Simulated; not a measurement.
Reactions of `[NH2][Al]([OH])[Br]`.

Computed with an electronic-structure code on PBE0-D4/def2-TZVP structures; ΔE is electronic, products minus reactants. CCSD(T)/CBS is the MP2 limit (def2-TZVPP, def2-QZVPP) plus CCSD(T) − MP2 in def2-TZVPP, frozen cores. This one scheme is used for every species. Functionals use def2-TZVPP. For Br outer-core shells are correlated without core-valence functions, which leaves a few kJ/mol of doubt a bond. Scalar relativity is left out up to krypton. Each species was taken in one conformer, which may not be the lowest.

```tsv
reaction	CCSD(T)/CBS(def2) (eV)
`[NH2][Al]([OH])[Br]` + `C=N` → `C=[N][Al]([NH2])[OH]` + HBr	1.10
`[NH2][Al]([OH])[Br]` + HCl → `[NH2][Al]([Cl])[Br]` + H₂O	?
`[NH2][Al]([OH])[Br]` + `CNC(F)(F)F` → `C[NH][Al]([NH2])[OH]` + `FC(F)(F)Br`	1.59
`[NH2][Al]([OH])[Br]` + HBr → `[NH2][Al]([Br])[Br]` + H₂O	-0.36
`[NH2][Al]([OH])[Br]` + `C[BH][Al]([CH3])[F]` → `[CH3][Al]([NH2])[Br]` + `[CH3][Al]([F])[BH]O`	-0.10
`[NH2][Al]([OH])[Br]` + H₂ → `[NH2][AlH][OH]` + HBr	?
`[NH2][Al]([OH])[Br]` + H₂O → `[NH2][Al]([OH])[OH]` + HBr	0.33
`[NH2][Al]([OH])[Br]` + CH₄ → `[CH3][Al]([NH2])[OH]` + HBr	1.73
`[NH2][Al]([OH])[Br]` + H₂O → `[OH][Al]([OH])[Br]` + NH₃	-0.46
`[NH2][Al]([OH])[Br]` + H–F → `[NH2][Al]([F])[Br]` + H₂O	?
```

Fill in the missing values. (An estimate is asked.)

The program gave: `[NH2][Al]([OH])[Br]` + HCl → `[NH2][Al]([Cl])[Br]` + H₂O: -0.35 eV; `[NH2][Al]([OH])[Br]` + H₂ → `[NH2][AlH][OH]` + HBr: +1.48 eV; `[NH2][Al]([OH])[Br]` + H–F → `[NH2][Al]([F])[Br]` + H₂O: -0.53 eV.

Largest T1 diagnostic: 0.013, for `[CH3][Al]([F])[BH]O`.

Wall times of runs on species here (2 to 12 atoms): PBE0-D4/def2-TZVPP single point (23 runs), 0.05 to 13 s each; MP2/def2-QZVPP single point (13 runs), 5.5 to 46 s each; PBE0-D4/def2-TZVP relaxation (23 runs), 0.15 s to 2.2 min each; PBE0-D4/def2-TZVP vibrational analysis (21 runs), 0.15 s to 3.2 min each. They ran on 2 to 4 threads of various AMD EPYC, Arm Neoverse and Intel Xeon processors (where recorded). Some hosts were shared, and the program was a development build.
